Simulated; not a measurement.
Born–Oppenheimer molecular dynamics of C4H8OSi (14 atoms, charge 0, multiplicity 1). It goes on from the last frame of an earlier run, with new velocities.

Theory: RKS PBE0-D4/STO-3G.

```json
{"ensemble": "NVE (velocity Verlet)", "time step": "0.5 fs", "steps asked": "250", "starting velocities drawn for": "400 K", "seed": "175628"}
```

First frame:

```xyz
14
Properties=species:S:1:pos:R:3
O -2.785 -0.947 0.713
Si -1.323 -1.494 -0.100
C 0.125 -0.284 0.015
C 1.413 -0.412 0.251
C 1.694 1.083 0.105
C 0.182 1.220 -0.207
H -2.911 -0.019 0.383
H -0.896 -2.710 0.551
H -1.618 -1.678 -1.511
H 2.078 -1.224 0.386
H 2.002 1.640 0.966
H 2.350 1.351 -0.765
H -0.435 1.839 0.439
H -0.051 1.489 -1.247
```

Problem. What does the run give?

Solution. The run went to its last step.

* steps done: 250
* time covered: 125 fs
* mean temperature over the second half: 295 K
* spread of the potential energy over the second half: 4.1 meV per atom
* mean potential energy of the second half above the start: 11.6 meV per atom

The conserved energy stayed within 0.12 meV per atom of its start (net change -0.0029 meV per atom), so the integration is sound. A run of 0.12 ps of so small a system gives no equilibrium averages. Limits of this set-up: minimal basis.

Problem. What happens to the structure?

Solution. The same pairs are bonded in the first frame and the last. Pairs count as bonded within 1.25 times the sum of covalent radii (0.12 Å more for H–H). This is one draw of velocities; another would differ in detail.

Problem. How do temperature and energy run in time?

Solution. 
```json
{"time (fs)": "0.0", "T (K)": "400", "potential energy less start (eV)": "0.000", "conserved less start (meV/atom)": "0.00"}
{"time (fs)": "4.0", "T (K)": "310", "potential energy less start (eV)": "0.139", "conserved less start (meV/atom)": "0.01"}
{"time (fs)": "8.0", "T (K)": "225", "potential energy less start (eV)": "0.272", "conserved less start (meV/atom)": "0.01"}
{"time (fs)": "12.0", "T (K)": "322", "potential energy less start (eV)": "0.121", "conserved less start (meV/atom)": "-0.03"}
{"time (fs)": "16.0", "T (K)": "340", "potential energy less start (eV)": "0.093", "conserved less start (meV/atom)": "0.02"}
{"time (fs)": "20.0", "T (K)": "266", "potential energy less start (eV)": "0.209", "conserved less start (meV/atom)": "0.04"}
{"time (fs)": "24.0", "T (K)": "265", "potential energy less start (eV)": "0.210", "conserved less start (meV/atom)": "0.00"}
{"time (fs)": "28.0", "T (K)": "257", "potential energy less start (eV)": "0.221", "conserved less start (meV/atom)": "0.00"}
{"time (fs)": "32.0", "T (K)": "352", "potential energy less start (eV)": "0.074", "conserved less start (meV/atom)": "-0.03"}
{"time (fs)": "36.0", "T (K)": "311", "potential energy less start (eV)": "0.138", "conserved less start (meV/atom)": "0.03"}
{"time (fs)": "40.0", "T (K)": "204", "potential energy less start (eV)": "0.305", "conserved less start (meV/atom)": "0.10"}
{"time (fs)": "44.0", "T (K)": "239", "potential energy less start (eV)": "0.251", "conserved less start (meV/atom)": "0.09"}
{"time (fs)": "48.0", "T (K)": "328", "potential energy less start (eV)": "0.112", "conserved less start (meV/atom)": "0.02"}
{"time (fs)": "52.0", "T (K)": "262", "potential energy less start (eV)": "0.214", "conserved less start (meV/atom)": "0.01"}
{"time (fs)": "56.0", "T (K)": "254", "potential energy less start (eV)": "0.227", "conserved less start (meV/atom)": "0.00"}
{"time (fs)": "60.0", "T (K)": "319", "potential energy less start (eV)": "0.125", "conserved less start (meV/atom)": "-0.02"}
{"time (fs)": "64.0", "T (K)": "254", "potential energy less start (eV)": "0.227", "conserved less start (meV/atom)": "0.03"}
{"time (fs)": "68.0", "T (K)": "315", "potential energy less start (eV)": "0.132", "conserved less start (meV/atom)": "-0.01"}
{"time (fs)": "72.0", "T (K)": "317", "potential energy less start (eV)": "0.129", "conserved less start (meV/atom)": "0.00"}
{"time (fs)": "76.0", "T (K)": "250", "potential energy less start (eV)": "0.233", "conserved less start (meV/atom)": "0.01"}
{"time (fs)": "80.0", "T (K)": "306", "potential energy less start (eV)": "0.146", "conserved less start (meV/atom)": "-0.02"}
{"time (fs)": "84.0", "T (K)": "334", "potential energy less start (eV)": "0.103", "conserved less start (meV/atom)": "0.01"}
{"time (fs)": "88.0", "T (K)": "267", "potential energy less start (eV)": "0.207", "conserved less start (meV/atom)": "0.04"}
{"time (fs)": "92.0", "T (K)": "215", "potential energy less start (eV)": "0.288", "conserved less start (meV/atom)": "0.11"}
{"time (fs)": "96.0", "T (K)": "348", "potential energy less start (eV)": "0.081", "conserved less start (meV/atom)": "0.01"}
{"time (fs)": "100.0", "T (K)": "295", "potential energy less start (eV)": "0.163", "conserved less start (meV/atom)": "0.03"}
{"time (fs)": "104.0", "T (K)": "271", "potential energy less start (eV)": "0.200", "conserved less start (meV/atom)": "0.05"}
{"time (fs)": "108.0", "T (K)": "325", "potential energy less start (eV)": "0.116", "conserved less start (meV/atom)": "-0.02"}
{"time (fs)": "112.0", "T (K)": "288", "potential energy less start (eV)": "0.173", "conserved less start (meV/atom)": "-0.01"}
{"time (fs)": "116.0", "T (K)": "343", "potential energy less start (eV)": "0.089", "conserved less start (meV/atom)": "0.00"}
{"time (fs)": "120.0", "T (K)": "314", "potential energy less start (eV)": "0.133", "conserved less start (meV/atom)": "0.03"}
{"time (fs)": "124.0", "T (K)": "292", "potential energy less start (eV)": "0.167", "conserved less start (meV/atom)": "0.01"}
```

The run took 10 min on 1 thread of Arm Neoverse V1, on a shared host, peak memory 0.21 GiB.
